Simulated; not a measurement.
Reactions of `F[SiH](F)S`.

Gas-phase electronic energies from the program, PBE0-D4/def2-TZVP geometries. CBS: MP2 limit from def2 TZ/QZ plus the TZ coupled-cluster correction, frozen cores. This one scheme is used for every species, atoms too. No spin–orbit coupling; open shells (•) take unrestricted orbitals. Spin–orbit coupling would lower the free atoms: a little for F. Each species was taken in one conformer, which may not be the lowest.

**Question.** Order these by ΔE at CCSD(T)/CBS, lowest first. (Estimate.)
A. `F[SiH](F)S` + `O[SiH2]O` → `O[SiH2]O[SiH](F)F` + H₂S
B. `F[SiH](F)S` + H₂O → `O[SiH](F)S` + H–F
C. `F[SiH](F)S` + H₂O → `O[SiH](F)F` + H₂S
D. `F[SiH](F)S` + `C=C=N` → `C=C=N[SiH](F)F` + H₂S
E. `F[SiH](F)S` → F• + `F[SiH]S`•
F. `F[SiH](F)S` → H• + `F[SiH](F)[S]`•
G. `F[SiH](F)S` + `[SiH3]`• → `F[SiH](F)[S]`• + SiH₄
H. `F[SiH](F)S` → H–F + `F[Si]S`

**Answer.** A (-18.8 kcal/mol), C (-14.3 kcal/mol), D (-3.8 kcal/mol), G (-0.8 kcal/mol), B (+8.4 kcal/mol), H (+70.2 kcal/mol), F (+96.5 kcal/mol), E (+161.6 kcal/mol).

Largest T1 diagnostic: 0.015, for `F[Si]S`.

Wall times of runs on species here (2 to 10 atoms): PBE0-D4/def2-TZVP relaxation (15 runs), 0.6 to 96 s each; PBE0-D4/def2-TZVP vibrational analysis (14 runs), 0.8 to 82 s each. They ran on 2 to 4 threads of various AMD EPYC, Arm Neoverse and Intel Xeon processors (where recorded). Some hosts were shared, so the times are rough. The program was a development build.
